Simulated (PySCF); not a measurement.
**Static response to an electric field**

Species: Cu(CNMe)(CN), C3H3CuN2 (singlet state).
Geometry (PBE0-D3(BJ)/def2-SVP, Å), atoms numbered from 1 in this order:
```xyz
9
C3H3CuN2 angstrom
Cu     0.022   -0.001   -2.084
C      0.019   -0.006   -0.235
N      0.016   -0.009    0.928
C      0.010   -0.014    2.335
H     -1.026   -0.037    2.702
H      0.506    0.892    2.712
H      0.545   -0.900    2.706
C      0.022    0.002   -3.962
N      0.020    0.003   -5.127
```

Level: wB97X-D/def2-SVPD (PySCF), static field, nuclei fixed, core orbitals frozen in the response. The polarisability tensor in these axes (au):

```
x    48.67   0.00  -0.08
y     0.00  48.66  -0.14
z    -0.08  -0.14 110.31
```

Task: What are the eigenvalues, a third of the trace, and Δα (Δα² = ½Σ(αi − αj)² over the three pairs)?

Result: Principal values 48.66, 48.67 and 110.31 au; mean 69.21 au = 10.26 Å³ = 11.41 × 10⁻⁴⁰ C²·m²/J; Δα = 61.65 au (89 % of the mean).

Task: What is the dipole moment, and where does it point?

Result: (-0.01, -0.03, 13.15) D, 13.15 D in size, pointing from the negative to the positive side. Measured along this direction, the outermost atoms are N9 at the negative end and H6, H7 and H5 at the positive end.

Task: Orientational against electronic polarisability at 350 K (dilute gas, rigid molecules)?

Result: In Gaussian units μ²/3kT = 1191.98 Å³ against 10.26 Å³, a ratio of 116.22; the Debye molar polarisation (4π/3)N_A(α + μ²/3kT) is 3032.7 cm³/mol, leaving out the vibrational part.

Task: Form Σ f/ω² (atomic units) for the 15 lowest TDDFT singlets, given as eV and f, and set it beside the mean polarisability, which is this sum over all singlets: 4.77, 0.0409; 4.77, 0.0409; 5.17, 0.0000; 5.23, 0.0001; 5.23, 0.0001; 5.34, 0.0000; 5.34, 0.0000; 5.51, 0.0102; 5.51, 0.0102; 6.05, 0.4680; 6.37, 0.0000; 6.51, 0.0000; 6.51, 0.0000; 6.79, 0.0014; 6.79, 0.0014.

Result: They add up to 12.67 au, 18.3 % of the 69.21 au; the largest single term is 9.46 au, from the state at 6.05 eV. Terms in order: 1.33, 1.33, 0.00, 0.00, 0.00, 0.00, 0.00, 0.25, 0.25, 9.46, 0.00, 0.00, 0.00, 0.02, 0.02 au. Higher excitations give the rest. The strengths listed sum to 0.573.

Task: What molar refraction does this α imply?

Result: Lorentz–Lorenz: R = (4π/3)N_A α = 2.5225 cm³/(mol·Å³) × 10.26 Å³ = 25.9 cm³/mol, in the limit of long wavelengths.

Task: Traceless (Buckingham) quadrupole moment about the centre of nuclear charge: eigenvalues?

Result: -7.36, 3.68, 3.68 D·Å. The values depend on the origin, since the dipole doesn't vanish. The electronic extent ⟨r²⟩ about the same centre is 1288 bohr², a root-mean-square distance of 2.37 Å for the 64 electrons.

Geometry: PBE0-D3(BJ)/def2-SVP; no solvent, vibrations or thermal averaging.

Timing: the TDDFT wB97X-D/def2-SVPD run behind this (9 atoms in its input) took 57 s (wall time) on one thread of Arm Neoverse N1, with a peak memory of 0.8 GiB. The host was shared, so the time is rough.
